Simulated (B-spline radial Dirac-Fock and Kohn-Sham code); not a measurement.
# What relativity does to the binding energies of Fr²⁶⁺

System: francium as Fr²⁶⁺ in the configuration [Kr] 4d10 4f14 5s1.

Both columns are ΔSCF binding energies of the configuration average from a B-spline atomic structure program: non-relativistic Hartree-Fock with a point nucleus, and Dirac-Fock with a finite nucleus and the Coulomb interaction alone, averaged over the two j levels with weights 2j+1.

```
shell  Hartree-Fock (eV)  Dirac-Fock (eV)  shift (eV)  shift (%)
   1s            90666.0         102463.6   +11797.62     +13.01
   2s            16208.6          19440.0    +3231.42     +19.94
   2p            15649.0          16762.5    +1113.50      +7.12
   3s             4535.8           5368.7     +832.91     +18.36
   3p             4266.4           4591.8     +325.39      +7.63
   3d             3769.9           3756.0      -13.95      -0.37
   4p             1478.8           1569.6      +90.76      +6.14
   4d             1252.5           1253.7       +1.23      +0.10
   4f              941.4            923.6      -17.82      -1.89
   5s              753.5            825.0      +71.50      +9.49
```

Relativity binds 1s, 2s, 2p, 3s, 3p, 4p, 4d, 5s more strongly, among those listed most of all 2s in relative terms, and 3d, 4f more weakly, because the contracted s and p shells screen the nucleus better.

Values without a named source are computed, but for edge energies of neutral atoms, which are taken from tables.
